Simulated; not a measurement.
A set of 12 reactions (redistribution), with CCSD(T)/CBS values in kJ/mol:

```
                                                                             reaction      ΔE
              `O[SiH2][SiH2][ZnH]` + `OC[SeH]` → `O[SiH2][SiH2][SeH]` + `O[CH2][ZnH]`   -32.0
            `N[SiH](O)[SiH2]F` + `B[Si](F)(F)F` → `B[SiH](N)[SiH2]F` + `O[Si](F)(F)F`   -18.4
    `C[SiH2][O][ZnH]` + `[CH3][Al]([F])[F]` → `[SiH3][O][ZnH]` + `C[CH2][Al]([F])[F]`    66.5
`F[Si](F)(Cl)Cl` + `[CH3][GeH]([OH])[F]` → `F[SiH](F)Cl` + `[CH3][Ge]([OH])([F])[Cl]`     4.7
                                        `CB(Cl)CBr` + `C=[Se]` → `CBCBr` + `ClC=[Se]`   139.9
 `C[SiH2][O][ZnH]` + `BC([SiH3])[SiH2]Cl` → `B[CH]([SiH3])[ZnH]` + `C[SiH2]O[SiH2]Cl`   -57.6
`C[SiH](O)[SnH3]` + `O[SiH2][O][GeH2][OH]` → `C[SiH](O)O[SiH2]O` + `[OH][GeH2][SnH3]`  -100.6
  `[F][Zr]([F])([F])[I]` + `Cl[SiH](Cl)Cl` → `[F][Zr]([F])([F])[Cl]` + `Cl[SiH](Cl)I`     3.5
                                `BC[SiH2]O` + `CCN[SiH3]` → `BCN[SiH3]` + `CC[SiH2]O`    37.0
                     `C[O][Cd][NH2]` + `CC(C)B(O)O` → `C[CH](C)[Cd][NH2]` + `COB(O)O`   -92.2
        `C[O][AlH][F]` + `C[O][Al]([Cl])[Cl]` → `C[O][Al]([F])[O]C` + `[Cl][AlH][Cl]`    12.3
 `B[Si](O)(F)[SiH3]` + `[CH3][Y]([OH])[F]` → `B[Si](C)(F)[SiH3]` + `[OH][Y]([OH])[F]`  -103.0
```

Calculated with an electronic-structure code (gas phase, PBE0-D4/def2-TZVP geometries, no zero-point term in ΔE). CCSD(T)/CBS adds triple-zeta CCSD(T) − MP2 to the extrapolated MP2 energy (def2 sets, frozen cores). This one scheme is used for every species. DFT in def2-TZVPP. B3LYP here is the variant with VWN-RPA as its local correlation; programs differ in this. def2 core potentials past Kr. For Br, Cd, Ge, I, Se, Sn, Y, Zr outer-core shells are correlated without core-valence functions, which leaves a few kJ/mol of doubt a bond. Scalar relativity is left out up to krypton. One conformer a species, not always the lowest. Close contacts that the SMILES don't draw, and that count in the energies: Br···B 2.47 Å in `CBCBr`.

Give the mean, mean absolute and largest difference (level minus CCSD(T)/CBS, kJ/mol) for: r2SCAN-D4, PBE0-D4, B3LYP-D4, ωB97M-V, B2PLYP, PBE, r2SCAN, PBE0, B3LYP, HF/def2-TZVPP, CCSD/def2-TZVPP, MP2/def2-QZVPP, SCS-MP2/def2-QZVPP, CCSD/CBS(def2). (Estimate.)

The program gave:
```json
{"level": "r2SCAN-D4", "mean": "-0.9", "mean absolute": "3.1", "largest": "-12.1"}
{"level": "PBE0-D4", "mean": "-0.7", "mean absolute": "2.3", "largest": "-8.7"}
{"level": "B3LYP-D4", "mean": "-1.5", "mean absolute": "2.9", "largest": "-7.0"}
{"level": "ωB97M-V", "mean": "0.1", "mean absolute": "1.6", "largest": "-4.1"}
{"level": "B2PLYP", "mean": "-0.3", "mean absolute": "2.3", "largest": "-5.5"}
{"level": "PBE", "mean": "-0.1", "mean absolute": "4.9", "largest": "-21.4"}
{"level": "r2SCAN", "mean": "-0.8", "mean absolute": "3.0", "largest": "-12.8"}
{"level": "PBE0", "mean": "-0.4", "mean absolute": "2.5", "largest": "-10.5"}
{"level": "B3LYP", "mean": "-0.8", "mean absolute": "3.4", "largest": "-9.7"}
{"level": "HF/def2-TZVPP", "mean": "0.8", "mean absolute": "6.6", "largest": "17.2"}
{"level": "CCSD/def2-TZVPP", "mean": "0.7", "mean absolute": "3.0", "largest": "6.8"}
{"level": "MP2/def2-QZVPP", "mean": "-1.2", "mean absolute": "2.8", "largest": "-8.7"}
{"level": "SCS-MP2/def2-QZVPP", "mean": "-0.6", "mean absolute": "2.2", "largest": "-4.3"}
{"level": "CCSD/CBS(def2)", "mean": "0.0", "mean absolute": "0.9", "largest": "4.2"}
```

The largest T1 diagnostic in the set is 0.017, for `[F][Zr]([F])([F])[Cl]` (customary mark 0.02).

CCSD(T)/CBS is a level of theory with its own doubt, and the functionals carry their triple-zeta basis error, so these figures describe this set and don't rank the functionals.

Wall-clock times of runs on species here (4 to 15 atoms): PBE0-D4/def2-TZVPP single point (47 runs), 0.55 to 15 s each on 2 to 4 threads, plus one NVIDIA H100 GPU for 2 of the runs; r2SCAN-D4/def2-TZVPP single point (47 runs), 1.2 to 19 s each on 2 to 4 threads, plus one NVIDIA H100 GPU for 2 of the runs; wB97M-V/def2-TZVPP single point (47 runs), 2 to 44 s each on 2 to 4 threads, plus one NVIDIA H100 GPU for 2 of the runs; CCSD(T)/def2-QZVPP single point (4 runs), 7.5 to 33 s each on 2 to 4 threads, plus one NVIDIA H100 GPU for 2 of the runs; PBE0-D4/def2-TZVP relaxation (47 runs), 2.4 s to 3.2 min each on 2 to 4 threads, plus one NVIDIA H100 GPU for 7 of the runs; CCSD(T)/def2-TZVPP single point (42 runs), 2.4 s to 6.5 min each on 2 to 4 threads, plus one NVIDIA H100 GPU for 6 of the runs. They ran on various AMD EPYC, Arm Neoverse and Intel Xeon processors (where recorded). Some hosts and some GPUs were shared with other jobs. The program was a development build.
